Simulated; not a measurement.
Isolated molecules relaxed with PBE0-D4/def2-TZVP; ΔE leaves out vibrations. CCSD(T)/CBS adds triple-zeta CCSD(T) − MP2 to the extrapolated MP2 energy (def2 sets, frozen cores). This one scheme is used for every species. DFT in def2-TZVPP. B3LYP here is the variant with VWN-RPA as its local correlation; programs differ in this. HSE06 is defined as in plane-wave codes. Elements past krypton have def2 core potentials. For Sb outer-core shells are correlated without core-valence functions, which leaves a few kJ/mol of doubt a bond. One conformer a species, not always the lowest.

`[CH3][AlH][SiH2][SbH2]` + H₂O → `[OH][SbH2]` + `[CH3][AlH][SiH3]`  (formal hydrolysis of the Sb–Si bond)

| level | ΔE (kJ/mol) | difference from CCSD(T)/CBS |
| --- | --- | --- |
| LDA (SPW92) | 91.1 | 18.4 |
| PBE-D4 | 79.5 | 6.8 |
| BLYP-D4 | 54.7 | -18.0 |
| r2SCAN-D4 | 70.8 | -1.9 |
| B97M-V | 53.7 | -19.0 |
| PBE0-D4 | 82.3 | 9.6 |
| B3LYP-D4 | 59.0 | -13.7 |
| r2SCANh-D4 | 73.5 | 0.8 |
| r2SCAN0-D4 | 77.0 | 4.3 |
| HSE06-D4 | 82.8 | 10.1 |
| BHLYP-D4 | 60.4 | -12.3 |
| CAM-B3LYP-D4 | 49.2 | -23.5 |
| ωB97X-V | 54.2 | -18.5 |
| ωB97M-V | 65.3 | -7.4 |
| B2PLYP | 53.0 | -19.7 |
| PBE | 70.0 | -2.7 |
| revPBE | 61.0 | -11.7 |
| BLYP | 36.7 | -36.0 |
| r2SCAN | 68.4 | -4.3 |
| PBE0 | 73.6 | 0.9 |
| B3LYP | 43.5 | -29.2 |
| r2SCANh | 70.8 | -1.9 |
| BHLYP | 43.3 | -29.4 |
| CAM-B3LYP | 39.8 | -32.9 |
| LC-ωPBE | 58.6 | -14.1 |
| RPA@PBE/def2-TZVPP | 55.0 | -17.7 |
| HF/def2-SVP | 42.5 | -30.2 |
| MP2/def2-SVP | 71.0 | -1.7 |
| CCSD/def2-SVP | 64.6 | -8.1 |
| CCSD(T)/def2-SVP | 68.4 | -4.3 |
| HF/def2-TZVPP | 25.1 | -47.6 |
| MP2/def2-TZVPP | 76.7 | 4.0 |
| SCS-MP2/def2-TZVPP | 58.3 | -14.4 |
| CCSD/def2-TZVPP | 61.0 | -11.7 |
| CCSD(T)/def2-TZVPP | 67.6 | -5.1 |
| HF/def2-QZVPP | 21.7 | -51.0 |
| SCS-MP2/def2-QZVPP | 59.8 | -12.9 |
| HF/CBS(def2) | 21.2 | -51.5 |
| MP2/CBS(def2) | 81.8 | 9.1 |
| CCSD/CBS(def2) | 66.1 | -6.6 |
| CCSD(T)/CBS | 72.7 | 0 |

Largest T1 diagnostic among the species: 0.014.

From PBE to PBE0 (25 % exact exchange), in def2-TZVPP and without D4, ΔE moves by +3.7 kJ/mol. At CCSD(T), def2-SVP lies −4.3 kJ/mol from the extrapolated value and def2-TZVPP −5.1 kJ/mol. The D4 term adds +15.5 kJ/mol with B3LYP and +8.6 kJ/mol with PBE0; it sums over pairs of atoms, weighted by their polarisabilities, and B3LYP, whose exchange is more repulsive, gets the larger term.

CCSD(T)/CBS has its own doubt, a few kJ/mol and more with outer-core shells, so smaller differences from it don't rank the levels.

Wall-clock times of runs on species here (3 to 12 atoms): CCSD(T)/def2-SVP single point (4 runs), 0.15 to 8 s each; PBE0-D4/def2-TZVPP single point (4 runs), 0.2 to 4.4 s each; LC-wPBE/def2-TZVPP single point (2 runs), 1.2 to 3.6 s each; r2SCAN-D4/def2-TZVPP single point (4 runs), 0.45 to 6.5 s each; wB97M-V/def2-TZVPP single point (4 runs), 0.55 to 17 s each; PBE0-D4/def2-TZVP vibrational analysis (4 runs), 0.8 s to 3.7 min each. They ran on 2 to 4 threads of Arm Neoverse V1 (where recorded). Some hosts were shared, so the times are rough. The program was a development build.
